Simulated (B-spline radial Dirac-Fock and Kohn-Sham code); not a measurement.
## Kohn-Sham estimates against Dirac-Fock for the levels of Ds⁵⁺

System: Ds⁵⁺ in the configuration [Rn] 5f14 6d5 (predicted ground configuration).

The density-functional columns are spherical, spin-unpolarised Dirac-Kohn-Sham results without Breit or QED terms: −ε is minus the orbital energy of the initial state and ΔSCF the difference of two total energies. The reference in the last column comes from multi-electron Dirac-Fock with separately optimised hole states, Breit and Lamb-shift corrections added in first order. All numbers are from an atomic code on a B-spline grid, in eV; a selection of levels is shown. The Kohn-Sham columns are given as differences from the reference. For the 1s level of heavy atoms much of the gap between ΔSCF and the reference is the Breit and QED part, -1414.4 eV here; for other levels the error of the functional can be larger.

```tsv
level	PBE −ε − DF	PBE ΔSCF − DF	LDA −ε − DF	LDA ΔSCF − DF	Dirac-Fock
K	+500.2	+1581.7	+371.9	+1447.7	181752.9
L3	-157.8	+33.8	-160.9	+31.1	26157.1
M1	-134.3	-69.6	-140.9	-75.9	9964.5
M2	-99.7	-27.8	-102.9	-30.9	9459.6
M3	-114.6	-58.9	-115.2	-59.3	7119.5
M4	-88.2	-20.1	-87.9	-19.8	6351.4
M5	-94.3	-30.7	-93.9	-30.3	5945.6
N1	-85.8	-57.4	-88.4	-59.9	2900.8
N2	-72.3	-43.3	-73.4	-44.4	2657.9
N3	-71.7	-47.2	-72.4	-47.8	1991.7
N4	-55.5	-30.2	-55.5	-30.1	1616.9
N5	-55.2	-31.0	-55.1	-30.8	1507.0
N6	-33.1	-6.6	-32.5	-6.0	1013.6
N7	-33.8	-7.8	-33.2	-7.2	982.4
O1	-40.1	-24.9	-39.9	-24.6	796.1
O2	-33.6	-18.5	-32.9	-17.8	688.1
O3	-36.2	-22.8	-36.5	-23.1	503.4
O4	-25.7	-12.8	-25.7	-12.7	344.8
O5	-25.6	-13.1	-25.7	-13.1	317.9
O6	-10.1	+1.3	-9.8	+1.5	129.5
O7	-10.2	+1.0	-10.0	+1.2	124.3
P1	-15.4	-5.8	-14.9	-5.3	193.6
P2	-11.0	-1.8	-10.5	-1.2	153.7
P3	-9.5	-1.5	-9.2	-1.1	114.4
P4,5	-5.3	+1.5	-4.9	+1.9	66.37
```

Values without a named source are computed, but for edge energies of neutral atoms, which are taken from tables.

One of the runs behind this lasted 40 s of wall time on one thread of Arm Neoverse V1. The host was shared, so the time is rough.
